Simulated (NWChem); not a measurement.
|  | SMILES | formula | geometry optimised at |
|---|---|---|---|
| A | [O]=[W]([Cl])(=[O])[Br] | WO2BrCl | PBE-D3(BJ)/def2-SVP |
| B | [F][Sn][I] | SnIF, singlet | PBE0/def2-SVP |
| C | [Mo]([NH2])([F])(=[O])=[O] | MoNH2O2F | PBE0/def2-SVP |
| D | C#CC=C=CCl | C5H3Cl | PBE-D3(BJ)/def2-SVP |

Problem. Rank by dipole moment, lowest first, as NWChem gives it at LDA (Slater exchange, VWN5)/def2-SVP; def2 core potentials past Kr. Flexible species stand in one conformer each, which need not be the lowest.

Solution. D (1.17 D), A (2.08 D), B (2.90 D), C (3.99 D)
